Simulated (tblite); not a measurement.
C₅H₂BF₂NO.
Atom-mapped SMILES: `[N:1]#[C:2][c:3]1[cH:4][cH:5][c:6]([B:7]([F:8])[F:9])[o:10]1` (hydrogens: H11 on C4; H12 on C5)

Computed with GFN2-xTB (tblite), gas phase: L-BFGS steps from a force-field or distance-geometry start until the largest atomic force falls under 0.01 eV/Å.

Step 25: E = -801.4895 eV
```
atom  x, y, z in Å  |  force x, y, z in eV/Å
N1     -3.0800    2.2974    0.5414    0.078  -0.165   0.018
C2     -2.2455    1.5197    0.4197    0.021   0.032   0.054
C3     -1.2110    0.5849    0.2119   -0.103  -0.002  -0.026
C4     -1.2739   -0.7022   -0.2912    0.002   0.111  -0.087
C5      0.0594   -1.0942   -0.4633   -0.036  -0.075   0.079
C6      0.8538   -0.0596   -0.0091   -0.054   0.026  -0.063
B7      2.3883   -0.0382    0.1219    0.098  -0.005   0.149
F8      3.0254    0.5934    1.0821    0.051   0.083  -0.119
F9      3.1399   -0.7594   -0.6824    0.062  -0.038   0.031
O10     0.0678    0.9548    0.4002   -0.102   0.057   0.029
H11    -2.1517   -1.2788   -0.5082    0.010   0.120  -0.024
H12     0.4286   -2.0183   -0.8491   -0.029  -0.145  -0.041
```

Step 26: E = -801.4954 eV
```
atom  x, y, z in Å  |  force x, y, z in eV/Å
N1     -3.0869    2.2831    0.5506    0.056  -0.163   0.011
C2     -2.2497    1.5090    0.4251    0.014   0.106   0.094
C3     -1.2073    0.5859    0.2165   -0.118  -0.019  -0.027
C4     -1.2689   -0.6986   -0.2926   -0.008   0.107  -0.140
C5      0.0635   -1.0841   -0.4778   -0.006  -0.109   0.133
C6      0.8548   -0.0516   -0.0120   -0.012   0.065  -0.069
B7      2.3859   -0.0391    0.1259    0.202  -0.060   0.133
F8      3.0315    0.6324    1.0570    0.013  -0.022  -0.248
F9      3.1176   -0.8254   -0.6425    0.045   0.097   0.152
O10     0.0692    0.9600    0.4040   -0.124   0.035   0.028
H11    -2.1496   -1.2697   -0.5083   -0.002   0.085  -0.039
H12     0.4411   -2.0025   -0.8719   -0.061  -0.121  -0.028
```

Problem. Estimate the geometry and energy of step 27. (The exact step hangs on the optimiser's Hessian estimate; all steps are aligned on step 26, rigid shifts and turns removed.)

Solution. E = -801.5005 eV, largest force 0.198 eV/Å
```
atom  x, y, z in Å  |  force x, y, z in eV/Å
N1     -3.0889    2.2702    0.5573   -0.009  -0.097   0.017
C2     -2.2473    1.5026    0.4272   -0.040   0.143   0.117
C3     -1.2043    0.5863    0.2165   -0.071  -0.033  -0.030
C4     -1.2663   -0.6953   -0.2963    0.005   0.075  -0.151
C5      0.0650   -1.0829   -0.4832    0.019  -0.069   0.147
C6      0.8552   -0.0492   -0.0142    0.014   0.065  -0.035
B7      2.3859   -0.0375    0.1313    0.087  -0.108   0.057
F8      3.0364    0.6527    1.0413    0.053   0.008  -0.190
F9      3.1037   -0.8515   -0.6198    0.127   0.078   0.130
O10     0.0701    0.9620    0.4051   -0.081  -0.008   0.007
H11    -2.1514   -1.2575   -0.5099   -0.031   0.027  -0.063
H12     0.4433   -2.0006   -0.8812   -0.073  -0.081  -0.008
```

The energy changes by -0.0052 eV. The first-order estimate −F·Δx gives -0.0070 eV and the mean of the old and new forces, exact on a quadratic surface, -0.0052 eV. The step makes an angle of 77° with the force vector and moves no atom by more than 0.037 Å.

The cost below is that of the whole relaxation. On one thread of an Arm Neoverse N1, no GPU, shared host with 32 logical CPUs at a one-minute load of 21, this took 0.62 s of wall time.
